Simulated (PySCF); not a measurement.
PySCF input for C2H6BFO2, SMILES COB(O)CF, PBE/def2-TZVP. Geometry: PBE-D3(BJ)/def2-SVP. This is a generated structure with no PubChem entry under its InChIKey; it may be hypothetical. The values are those of a single conformer.

```python
import numpy as np
from pyscf import gto, scf, dft, lo
from pyscf.data import radii
from pyscf.prop.polarizability import rks as pol

mol = gto.M(
    atom='''
    C    -2.42350012    0.46804668    0.22815660
    O    -1.06053759    0.79774811    0.46164322
    B    -0.04267671    0.01474279    0.00836562
    O    -0.26042692   -1.13567715   -0.69949159
    C     1.46008178    0.45340415    0.31192438
    F     2.33012906   -0.50318589   -0.25235551
    H    -2.91611406    1.30809731   -0.30434874
    H    -2.93901269    0.32641778    1.20106909
    H    -2.53152673   -0.45624085   -0.37521210
    H     0.61434314   -1.51956288   -0.91456925
    H     1.66345740    0.51946829    1.40476548
    H     1.69930127    1.45150686   -0.12003174
    ''',
    basis='def2-TZVP',
    charge=0,
    spin=0,
    max_memory=1600,
    verbose=4,
)
mf = dft.RKS(mol, xc='pbe').density_fit(auxbasis='def2-universal-jkfit')
mf.grids.level = 3
mf.conv_tol = 1e-10
mf.max_cycle = 100
mf.kernel()
mf.analyze()

dm = mf.make_rdm1()
dma, dmb = (dm[0], dm[1]) if dm.ndim == 3 else (dm / 2, dm / 2)
S, Zs, sl = mol.intor('int1e_ovlp'), mol.atom_charges(), mol.aoslice_by_atom()[:, 2:]
def atom_sum(d, blocks=sl):
    return np.array([d[p0:p1].sum() for p0, p1 in blocks])
pop = {'Mulliken': (atom_sum(np.diag(dma @ S)), atom_sum(np.diag(dmb @ S)))}
for name, c in (('lowdin', lo.orth_ao(mol, 'lowdin', pre_orth_ao=None)), ('meta_lowdin', lo.orth_ao(mol, 'meta_lowdin'))):
    c = S @ c
    pop[name] = (atom_sum(np.diag(c.T @ dma @ c)), atom_sum(np.diag(c.T @ dmb @ c)))
orbo = mf.mo_coeff[:, mf.mo_occ > 0]
c = S @ lo.vec_lowdin(lo.iao.iao(mol, orbo), S)
ref = lo.iao.reference_mol(mol).aoslice_by_atom()[:, 2:]
pop['IAO'] = (atom_sum(np.diag(c.T @ dma @ c), ref), atom_sum(np.diag(c.T @ dmb @ c), ref))
for name, (a, b) in pop.items():
    print(name, 'charges', (Zs - a - b).round(4), 'spin', (a - b).round(4))
PS, RS = (dma + dmb) @ S, (dma - dmb) @ S
mayer = np.array([[(PS[a:b, c:d] * PS[c:d, a:b].T + RS[a:b, c:d] * RS[c:d, a:b].T).sum() for c, d in sl] for a, b in sl])
c = S @ lo.orth_ao(mol, 'lowdin', pre_orth_ao=None)
wa, wb = c.T @ dma @ c, c.T @ dmb @ c
wiberg = np.array([[2 * (wa[a:b, e:f]**2 + wb[a:b, e:f]**2).sum() for e, f in sl] for a, b in sl])
for i in range(mol.natm):
    for j in range(i):
        if max(mayer[i, j], wiberg[i, j]) > 0.1:
            print(f'bond order {mol.atom_symbol(j)}{j + 1}-{mol.atom_symbol(i)}{i + 1}: Mayer {mayer[i, j]:.3f}, Wiberg (Lowdin) {wiberg[i, j]:.3f}')
# multipoles about the centre of nuclear charge
Zn = np.array([gto.charge(mol.atom_pure_symbol(i)) for i in range(mol.natm)])
O = Zn @ mol.atom_coords() / Zn.sum()
R = mol.atom_coords() - O
with mol.with_common_orig(O):
    r, rr = mol.intor('int1e_r'), mol.intor('int1e_rr').reshape(3, 3, mol.nao, mol.nao)
dip = (Zs @ R - np.einsum('xij,ij->x', r, dma + dmb)) * 2.541746473
q2 = np.einsum('a,ax,ay->xy', Zs, R, R) - np.einsum('xyij,ij->xy', rr, dma + dmb)
quad = (1.5 * q2 - 0.5 * np.trace(q2) * np.eye(3)) * 1.3450342
print('dipole / D', dip.round(4), 'traceless quadrupole (Buckingham) / D A', quad.round(4))
# charges fitted to the electrostatic potential on shells of 1.4 to 2.0 van der Waals radii
rv = radii.VDW[Zn]
leb = dft.LebedevGrid.MakeAngularGrid(50)[:, :3]
pts = np.vstack([p for s in (1.4, 1.6, 1.8, 2.0) for i in range(mol.natm) for p in [mol.atom_coord(i) + s * rv[i] * leb]
                 for p in [p[(np.linalg.norm(p[:, None] - mol.atom_coords(), axis=2) >= s * rv - 1e-6).all(1)]]])
A = 1 / np.linalg.norm(pts[:, None] - mol.atom_coords(), axis=2)
V = A @ Zs - np.hstack([np.einsum('gij,ij->g', mol.intor('int1e_grids', grids=p), dma + dmb) for p in np.array_split(pts, 40)])
n = mol.natm
esp = np.linalg.solve(np.block([[A.T @ A, np.ones((n, 1))], [np.ones((1, n)), np.zeros((1, 1))]]), np.r_[A.T @ V, mol.charge])[:n]
print('ESP charges', esp.round(4))
p = pol.Polarizability(mf)
p.max_cycle_cphf = 60
try:
    alpha = p.polarizability()
except RuntimeError as err:
    print('polarisability failed:', err)
```

Program output:

```
PySCF version 2.14.0

[INPUT] verbose = 4
[INPUT] num. atoms = 12
[INPUT] num. electrons = 48
[INPUT] charge = 0
[INPUT] spin (= nelec alpha-beta = 2S) = 0
[INPUT] symmetry False subgroup None
[INPUT] Mole.unit = angstrom
[INPUT] Symbol           X                Y                Z      unit          X                Y                Z       unit  Magmom
[INPUT]  1 C     -2.423500120000   0.468046680000   0.228156600000 AA   -4.579751489651   0.884480038712   0.431153487512 Bohr   0.0
[INPUT]  2 O     -1.060537590000   0.797748110000   0.461643220000 AA   -2.004125589906   1.507525444289   0.872379253062 Bohr   0.0
[INPUT]  3 B     -0.042676710000   0.014742790000   0.008365620000 AA   -0.080647293797   0.027859835412   0.015808730662 Bohr   0.0
[INPUT]  4 O     -0.260426920000  -1.135677150000  -0.699491590000 AA   -0.492135554264  -2.146118779427  -1.321847531537 Bohr   0.0
[INPUT]  5 C      1.460081780000   0.453404150000   0.311924380000 AA    2.759154683667   0.856809667241   0.589451649775 Bohr   0.0
[INPUT]  6 F      2.330129060000  -0.503185890000  -0.252355510000 AA    4.403305758290  -0.950883521846  -0.476882799925 Bohr   0.0
[INPUT]  7 H     -2.916114060000   1.308097310000  -0.304348740000 AA   -5.510656921393   2.471945660180  -0.575135764956 Bohr   0.0
[INPUT]  8 H     -2.939012690000   0.326417780000   1.201069090000 AA   -5.553929060721   0.616840206389   2.269691636781 Bohr   0.0
[INPUT]  9 H     -2.531526730000  -0.456240850000  -0.375212100000 AA   -4.783892196716  -0.862170253339  -0.709048107623 Bohr   0.0
[INPUT] 10 H      0.614343140000  -1.519562880000  -0.914569250000 AA    1.160940281105  -2.871557672255  -1.728285404449 Bohr   0.0
[INPUT] 11 H      1.663457400000   0.519468290000   1.404765480000 AA    3.143478905881   0.981652798496   2.654622026443 Bohr   0.0
[INPUT] 12 H      1.699301270000   1.451506860000  -0.120031740000 AA    3.211214003426   2.742950433327  -0.226827114855 Bohr   0.0

nuclear repulsion = 233.532978173043
number of shells = 90
number of NR pGTOs = 324
number of NR cGTOs = 222
basis = def2-TZVP
ecp = {}


[settings echo left out]
init E= -355.174373829587
  HOMO = -0.357735501306891  LUMO = -0.0645072283765202  gap/eV = 7.97915
cycle= 1 E= -354.617552719133  delta_E= 0.557  |g|= 1.03  |ddm|= 2.54
  HOMO = -0.0925854636107921  LUMO = 0.0235393909896899  gap/eV = 3.15992
cycle= 2 E= -354.03172861503  delta_E= 0.586  |g|= 2.06  |ddm|= 2.21
  HOMO = -0.253307716597632  LUMO = 0.00227969960384439  gap/eV = 6.95489
cycle= 3 E= -354.796320478084  delta_E= -0.765  |g|= 0.174  |ddm|=  1.7
  HOMO = -0.263818782945533  LUMO = -0.00354145783277808  gap/eV = 7.08251
cycle= 4 E= -354.802077886034  delta_E= -0.00576  |g|= 0.0747  |ddm|= 0.177
  HOMO = -0.259837317907655  LUMO = -4.23022384193037e-05  gap/eV = 7.06938
cycle= 5 E= -354.803280793966  delta_E= -0.0012  |g|= 0.0166  |ddm|= 0.0694
  HOMO = -0.259839488547253  LUMO = -0.000202858013012531  gap/eV = 7.06507
cycle= 6 E= -354.803323458745  delta_E= -4.27e-05  |g|= 0.0076  |ddm|= 0.0138
  HOMO = -0.259942030871684  LUMO = -0.000337521599038733  gap/eV = 7.06420
cycle= 7 E= -354.803333037681  delta_E= -9.58e-06  |g|= 0.00189  |ddm|= 0.00499
  HOMO = -0.260126779421353  LUMO = -0.000320477629943346  gap/eV = 7.06969
cycle= 8 E= -354.803333624227  delta_E= -5.87e-07  |g|= 0.000784  |ddm|= 0.00155
  HOMO = -0.260069125973073  LUMO = -0.000315074207276444  gap/eV = 7.06827
cycle= 9 E= -354.803333738974  delta_E= -1.15e-07  |g|= 0.000264  |ddm|= 0.000584
  HOMO = -0.260081976833391  LUMO = -0.000316275106593734  gap/eV = 7.06858
cycle= 10 E= -354.8033337493  delta_E= -1.03e-08  |g|= 7.84e-05  |ddm|= 0.000156
  HOMO = -0.260082655063144  LUMO = -0.000318332838946482  gap/eV = 7.06855
cycle= 11 E= -354.803333750395  delta_E= -1.1e-09  |g|= 2.15e-05  |ddm|= 6.97e-05
  HOMO = -0.260082103742614  LUMO = -0.000317761216571724  gap/eV = 7.06855
cycle= 12 E= -354.803333750495  delta_E= -1e-10  |g|= 1.87e-06  |ddm|= 1.89e-05
  HOMO = -0.260082012323529  LUMO = -0.000317676543966757  gap/eV = 7.06855
cycle= 13 E= -354.803333750495  delta_E=    0  |g|= 1.63e-06  |ddm|= 2.32e-06
  HOMO = -0.260081974253186  LUMO = -0.000317759354326274  gap/eV = 7.06854
Extra cycle  E= -354.803333750494  delta_E= 1.14e-12  |g|= 2.55e-06  |ddm|= 2.94e-06
converged SCF energy = -354.803333750494
**** SCF Summaries ****
Total Energy =                        -354.803333750494289
Nuclear Repulsion Energy =             233.532978173042579
One-electron Energy =                 -950.452992448770829
Two-electron Energy =                  362.116680525234017
Two-electron Coulomb Energy =          406.555480379852725
DFT Exchange-Correlation Energy =      -44.438799854618701
HOMO-LUMO gap [eV] =                     7.068544325795113
**** MO energy ****
MO #1   energy= -24.2464750713797  occ= 2
MO #2   energy= -18.7680914292245  occ= 2
MO #3   energy= -18.7656647954514  occ= 2
MO #4   energy= -9.94109048096343  occ= 2
MO #5   energy= -9.93295018994692  occ= 2
[...]
pop of  1 O 4f+3          0.00021
pop of  2 B 1s            1.99954
pop of  2 B 2s            0.68466
pop of  2 B 3s            0.00607
pop of  2 B 4s            0.00048
pop of  2 B 5s            0.00106
pop of  2 B 2px           0.73472
pop of  2 B 2py           0.58872
pop of  2 B 2pz           0.53987
pop of  2 B 3px           0.00957
pop of  2 B 3py           0.01331
pop of  2 B 3pz           0.00717
pop of  2 B 4px           0.00160
pop of  2 B 4py           0.00206
pop of  2 B 4pz           0.00097
pop of  2 B 3dxy          0.00233
pop of  2 B 3dyz          0.00231
pop of  2 B 3dz^2         0.00347
pop of  2 B 3dxz          0.00189
pop of  2 B 3dx2-y2       0.00272
pop of  2 B 4dxy          0.00087
pop of  2 B 4dyz          0.00033
pop of  2 B 4dz^2         0.00019
pop of  2 B 4dxz          0.00059
pop of  2 B 4dx2-y2       0.00075
pop of  2 B 4f-3          0.00047
pop of  2 B 4f-2          0.00051
pop of  2 B 4f-1          0.00048
pop of  2 B 4f+0          0.00065
pop of  2 B 4f+1          0.00044
pop of  2 B 4f+2          0.00049
pop of  2 B 4f+3          0.00024
pop of  3 O 1s            1.99993
pop of  3 O 2s            1.58445
pop of  3 O 3s            0.00347
pop of  3 O 4s            0.00102
pop of  3 O 5s            0.00004
pop of  3 O 2px           1.59496
pop of  3 O 2py           1.59297
pop of  3 O 2pz           1.69755
pop of  3 O 3px           0.00354
pop of  3 O 3py           0.00368
pop of  3 O 3pz           0.00281
pop of  3 O 4px           0.00055
pop of  3 O 4py           0.00014
pop of  3 O 4pz           0.00014
pop of  3 O 3dxy          0.00190
pop of  3 O 3dyz          0.00232
pop of  3 O 3dz^2         0.00188
pop of  3 O 3dxz          0.00163
pop of  3 O 3dx2-y2       0.00308
pop of  3 O 4dxy          0.00011
pop of  3 O 4dyz          0.00032
pop of  3 O 4dz^2         0.00016
pop of  3 O 4dxz          0.00011
pop of  3 O 4dx2-y2       0.00016
pop of  3 O 4f-3          0.00029
pop of  3 O 4f-2          0.00016
pop of  3 O 4f-1          0.00015
pop of  3 O 4f+0          0.00012
pop of  3 O 4f+1          0.00009
pop of  3 O 4f+2          0.00026
pop of  3 O 4f+3          0.00001
pop of  4 C 1s            1.99986
pop of  4 C 2s            1.02725
pop of  4 C 3s            0.00382
pop of  4 C 4s            0.00104
pop of  4 C 5s            0.00007
pop of  4 C 2px           1.01466
pop of  4 C 2py           0.92296
pop of  4 C 2pz           1.06191
pop of  4 C 3px           0.00543
pop of  4 C 3py           0.00539
pop of  4 C 3pz           0.00441
pop of  4 C 4px           0.00050
pop of  4 C 4py           0.00043
pop of  4 C 4pz           0.00031
pop of  4 C 3dxy          0.00149
pop of  4 C 3dyz          0.00223
pop of  4 C 3dz^2         0.00213
pop of  4 C 3dxz          0.00140
pop of  4 C 3dx2-y2       0.00292
pop of  4 C 4dxy          0.00046
pop of  4 C 4dyz          0.00012
pop of  4 C 4dz^2         0.00016
pop of  4 C 4dxz          0.00032
pop of  4 C 4dx2-y2       0.00013
pop of  4 C 4f-3          0.00048
pop of  4 C 4f-2          0.00006
pop of  4 C 4f-1          0.00011
pop of  4 C 4f+0          0.00086
pop of  4 C 4f+1          0.00019
pop of  4 C 4f+2          0.00009
pop of  4 C 4f+3          0.00040
pop of  5 F 1s            1.99995
pop of  5 F 2s            1.85680
pop of  5 F 3s            0.00385
pop of  5 F 4s            0.00041
pop of  5 F 5s            0.00002
pop of  5 F 2px           1.79794
pop of  5 F 2py           1.75334
pop of  5 F 2pz           1.89198
pop of  5 F 3px           0.00228
pop of  5 F 3py           0.00261
pop of  5 F 3pz           0.00305
pop of  5 F 4px           0.00011
pop of  5 F 4py           0.00009
pop of  5 F 4pz           0.00007
pop of  5 F 3dxy          0.00170
pop of  5 F 3dyz          0.00089
pop of  5 F 3dz^2         0.00058
pop of  5 F 3dxz          0.00088
pop of  5 F 3dx2-y2       0.00081
pop of  5 F 4dxy          0.00017
pop of  5 F 4dyz          0.00009
pop of  5 F 4dz^2         0.00005
pop of  5 F 4dxz          0.00009
pop of  5 F 4dx2-y2       0.00006
pop of  5 F 4f-3          0.00004
pop of  5 F 4f-2          0.00007
pop of  5 F 4f-1          0.00002
pop of  5 F 4f+0          0.00003
pop of  5 F 4f+1          0.00002
pop of  5 F 4f+2          0.00002
pop of  5 F 4f+3          0.00004
pop of  6 H 1s            0.87221
pop of  6 H 2s            0.00436
pop of  6 H 3s            0.00254
pop of  6 H 2px           0.00021
pop of  6 H 2py           0.00048
pop of  6 H 2pz           0.00021
pop of  7 H 1s            0.87277
pop of  7 H 2s            0.00435
pop of  7 H 3s            0.00254
pop of  7 H 2px           0.00022
pop of  7 H 2py           0.00009
pop of  7 H 2pz           0.00060
pop of  8 H 1s            0.87181
pop of  8 H 2s            0.00501
pop of  8 H 3s            0.00272
pop of  8 H 2px           0.00021
pop of  8 H 2py           0.00058
pop of  8 H 2pz           0.00030
pop of  9 H 1s            0.62490
pop of  9 H 2s            0.00804
pop of  9 H 3s            0.00614
pop of  9 H 2px           0.00103
pop of  9 H 2py           0.00101
pop of  9 H 2pz           0.00134
pop of  10 H 1s           0.86199
pop of  10 H 2s           0.00472
pop of  10 H 3s           0.00262
pop of  10 H 2px          0.00021
pop of  10 H 2py          0.00016
pop of  10 H 2pz          0.00069
pop of  11 H 1s           0.86198
pop of  11 H 2s           0.00472
pop of  11 H 3s           0.00262
pop of  11 H 2px          0.00023
pop of  11 H 2py          0.00058
pop of  11 H 2pz          0.00026
 [note: PySCF takes these on meta-Lowdin orbitals]
 ** Mulliken atomic charges  **
charge of    0C =     -0.13650
charge of    1O =     -0.35284
charge of    2B =      0.39148
charge of    3O =     -0.49804
charge of    4C =     -0.06157
charge of    5F =     -0.31804
charge of    6H =      0.11998
charge of    7H =      0.11943
charge of    8H =      0.11937
charge of    9H =      0.35753
charge of   10H =      0.12960
charge of   11H =      0.12961
Dipole moment(X, Y, Z, Debye): -0.79078,  0.39889,  0.22416
Mulliken charges [-0.2041 -0.2468  0.1482 -0.3737 -0.0261 -0.2428  0.1262  0.1257  0.1305
  0.3264  0.1183  0.1183] spin [0. 0. 0. 0. 0. 0. 0. 0. 0. 0. 0. 0.]
lowdin charges [-0.3118  0.3527 -0.9221  0.2014 -0.26    0.0744  0.1147  0.1147  0.1225
  0.2216  0.146   0.146 ] spin [0. 0. 0. 0. 0. 0. 0. 0. 0. 0. 0. 0.]
meta_lowdin charges [-0.1365 -0.3528  0.3915 -0.498  -0.0616 -0.318   0.12    0.1194  0.1194
  0.3575  0.1296  0.1296] spin [0. 0. 0. 0. 0. 0. 0. 0. 0. 0. 0. 0.]
IAO charges [-0.2173 -0.3735  0.4596 -0.5355 -0.1449 -0.322   0.1492  0.1486  0.1454
  0.3734  0.1586  0.1586] spin [0. 0. 0. 0. 0. 0. 0. 0. 0. 0. 0. 0.]
bond order C1-O2: Mayer 0.925, Wiberg (Lowdin) 1.398
bond order C1-B3: Mayer 0.049, Wiberg (Lowdin) 0.260
bond order O2-B3: Mayer 1.314, Wiberg (Lowdin) 1.863
bond order O2-O4: Mayer 0.014, Wiberg (Lowdin) 0.101
bond order B3-O4: Mayer 1.365, Wiberg (Lowdin) 1.989
bond order O2-C5: Mayer -0.014, Wiberg (Lowdin) 0.112
bond order B3-C5: Mayer 1.037, Wiberg (Lowdin) 1.186
bond order O4-C5: Mayer -0.021, Wiberg (Lowdin) 0.115
bond order B3-F6: Mayer 0.027, Wiberg (Lowdin) 0.155
bond order C5-F6: Mayer 0.942, Wiberg (Lowdin) 1.568
bond order C1-H7: Mayer 0.967, Wiberg (Lowdin) 0.936
bond order C1-H8: Mayer 0.966, Wiberg (Lowdin) 0.936
bond order C1-H9: Mayer 0.959, Wiberg (Lowdin) 0.917
bond order B3-H10: Mayer 0.025, Wiberg (Lowdin) 0.152
bond order O4-H10: Mayer 0.852, Wiberg (Lowdin) 0.908
bond order B3-H11: Mayer 0.025, Wiberg (Lowdin) 0.115
bond order C5-H11: Mayer 0.931, Wiberg (Lowdin) 0.853
bond order B3-H12: Mayer 0.025, Wiberg (Lowdin) 0.115
bond order C5-H12: Mayer 0.931, Wiberg (Lowdin) 0.853
dipole / D [-0.7908  0.3989  0.2242] traceless quadrupole (Buckingham) / D A [[ 0.2875  0.2125  0.1217]
 [ 0.2125 -0.5965 -0.8618]
 [ 0.1217 -0.8618  0.309 ]]
ESP charges [-0.1442 -0.3832  0.6371 -0.5911 -0.3285 -0.1801  0.1096  0.1083  0.0995
  0.3827  0.1454  0.1445]
Isotropic polarizability 48.7578910976
Polarizability anisotropy 14.7304139083
```

The run converged. The polarizability is in bohr³. The printed anisotropy is formed from the diagonal elements of the tensor alone, so it depends on the orientation of the axes. Here the off-diagonal elements are not zero (xy −2.20, xz −0.93, yz 4.02 bohr³), and the rotation-invariant anisotropy is larger than the printed 14.73.

Cost: around 80 core-seconds (rough).
